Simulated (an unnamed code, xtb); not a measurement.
## C3H10InN: 6 structures ranked

6 gas-phase structures of C3H10InN, from a drawn sample of its isomers (lower ones may exist). Each was relaxed with GFN2-xTB; where two conformers were screened, the lower at r2SCAN-D4/def2-SVP is listed:

A. a singlet given by its coordinates
B. `CC[CH2][InH][NH2]`, a singlet
C. `CN(C)[CH2][InH2]`, a singlet
D. `CCC[NH][InH2]`, a singlet
E. a singlet given by its coordinates
F. `CC(C)[NH][InH2]`, a singlet

A (Å):

```tsv
atom	x (Å)	y (Å)	z (Å)
C	0.9915	0.5440	0.1032
C	0.4243	-0.6749	0.8141
C	-1.0914	-0.5768	0.9313
In	-1.0356	0.6579	2.7927
N	0.9358	-0.6753	2.1982
H	2.0807	0.5097	0.0790
H	0.6248	0.5893	-0.9199
H	0.6719	1.4397	0.6402
H	0.7433	-1.5888	0.2820
H	0.6997	-1.5677	2.6311
H	1.9517	-0.5928	2.2122
H	-1.5206	-1.5610	1.1470
H	-1.5376	-0.2054	0.0096
H	-0.6422	2.3340	2.8687
H	-1.4918	-0.0150	4.3158
```

Close contacts (Å): C1–C2 1.52, C2–C3 1.52, C2–In4 2.80, C2–N5 1.48, C3–In4 2.23, In4–N5 2.45, C1–H6 1.09, C1–H7 1.09, C1–H8 1.09, C2–H9 1.10, C3–H12 1.10, C3–H13 1.09, In4–H14 1.72, In4–H15 1.73, N5–H10 1.02, N5–H11 1.02.

E (Å):

| atom | x (Å) | y (Å) | z (Å) |
| --- | --- | --- | --- |
| C | -1.0547 | -1.1178 | 0.6162 |
| C | -0.5163 | 0.5389 | -1.0853 |
| C | 0.5253 | 1.3471 | -0.3185 |
| In | 1.9257 | -0.3838 | -0.1570 |
| N | -0.4107 | -0.8665 | -0.6654 |
| H | -0.5524 | -0.5260 | 1.3839 |
| H | -0.9421 | -2.1715 | 0.8727 |
| H | -2.1211 | -0.8608 | 0.6051 |
| H | -0.8535 | -1.4595 | -1.3665 |
| H | -1.5423 | 0.9153 | -0.9518 |
| H | -0.2728 | 0.5694 | -2.1517 |
| H | 0.1391 | 1.6838 | 0.6466 |
| H | 0.8272 | 2.2266 | -0.8877 |
| H | 2.2141 | -1.2754 | 1.2910 |
| H | 2.8621 | -0.9040 | -1.5111 |

Close contacts (Å): C1–N5 1.46, C2–C3 1.53, C2–In4 2.77, C2–N5 1.47, C3–In4 2.23, In4–N5 2.44, C1–H6 1.09, C1–H7 1.09, C1–H8 1.10, C2–H10 1.10, C2–H11 1.09, C3–H12 1.09, C3–H13 1.09, In4–H14 1.72, In4–H15 1.73, N5–H9 1.02.

Problem. Estimate their order in r2SCAN-D4/def2-SVP energy at these geometries, lowest first.

Solution. Calculated order at r2SCAN-D4/def2-SVP: B (0.0), A (3.5), F (5.1), D (7.3), E (11.6), C (28.2) kcal/mol.

Energies above the lowest of each column, in kcal/mol; the last columns are at PBE0-D4/def2-SVP geometries and were run for some of them only (a dash: not run or not comparable):

| structure | GFN2-xTB | HF/STO-3G | r2SCAN-D4/def2-SVP | PBE0-D4/def2-SVP | CCSD(T)/def2-SVP + ΔMP2/def2-TZVPP |
| --- | --- | --- | --- | --- | --- |
| B | 9.2 | 0.9 | 0.0 | 0.0 | 0.0 |
| A | 5.4 | 0.0 | 3.5 | 2.7 | 8.4 |
| F | 0.0 | 4.2 | 5.1 | 3.5 | 7.8 |
| D | 4.8 | 2.5 | 7.3 | – | – |
| E | 8.0 | 2.6 | 11.6 | – | – |
| C | 7.9 | 41.9 | 28.2 | – | – |

CCSD(T)/def2-SVP + ΔMP2/def2-TZVPP puts B lowest of those it was run on; GFN2-xTB picks F, HF/STO-3G picks A. CCSD(T)/def2-SVP + ΔMP2/def2-TZVPP orders those it was run on as B (0.0), F (7.8), A (8.4) kcal/mol. Less than 1 kcal/mol parts F and A, so the order within that pair means little. Some further structures that were screened fall inside this span and aren't listed. Flexible structures stand in one conformer each, not always the lowest. Frequencies (GFN2-xTB) were run for A, B, F alone. The ΔMP2 step shifts differences by up to 5.0 kcal/mol, which makes them less sure. Atoms past krypton carry core potentials in the def2 sets, without spin–orbit terms. ΔMP2 is the change of the MP2 energy from the smaller to the larger basis.

Over these structures GFN2-xTB departs from r2SCAN-D4/def2-SVP by 6.3 kcal/mol on average once a common shift is removed. The r2SCAN-D4/def2-SVP energy: about 3.1 s on a shared host (unnamed code).

Hardware used for the timed runs behind this: 2 threads of Arm Neoverse V2. The machines were shared with other jobs.
